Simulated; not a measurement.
All-electron atom: Db8+ in [Rn] 5f11. Calculated with a radial shooting solver on a logarithmic mesh with Libxc functionals: Dirac Kohn-Sham, exchange-only PBE, spin-unpolarised, spherical densities, finite nucleus; open shells fill j = l - 1/2 first; Fermi nuclear charge, rms radius 5.96 fm (estimated from 0.836 A^(1/3) + 0.57 fm).

Normalised radial functions P(r) = r R(r) (large component), r in bohr:

r,6s1/2,5f5/2
0.002327,0.1647,0.0000
0.003104,0.1743,0.0000
0.00414,0.1743,0.0000
0.005521,0.1589,0.0001
0.007364,0.1215,0.0002
0.009822,0.0569,0.0004
0.0131,-0.0348,0.0011
0.01747,-0.1409,0.0030
0.0233,-0.2296,0.0077
0.03108,-0.2489,0.0190
0.04146,-0.1470,0.0450
0.05485,0.0688,0.0972
0.07316,0.2999,0.1966
0.09758,0.3259,0.3538
0.1301,0.0139,0.5442
0.1736,-0.4054,0.6730
0.2315,-0.4006,0.5840
0.3088,0.1928,0.1666
0.4118,0.6817,-0.4848
0.5493,0.2837,-1.0488
0.7326,-0.6826,-1.2150
0.9771,-1.1932,-0.9760
1.303,-0.9227,-0.5724
1.738,-0.3965,-0.2381
2.318,-0.0917,-0.0645
3.092,-0.0098,-0.0097
4.124,-0.0004,-0.0006

6s1/2: eigenvalue -193.67 eV, 5 radial nodes at r = 0.0118, 0.0507, 0.131, 0.286, 0.600 bohr, <r> = 1.07 bohr, 90 % of the charge inside 1.49 bohr. 5f5/2: eigenvalue -140.83 eV, 1 radial node at r = 0.334 bohr, <r> = 0.826 bohr, 90 % of the charge inside 1.25 bohr.

Run time: the run behind this took 0.2 s of wall time on one thread (processor not recorded).
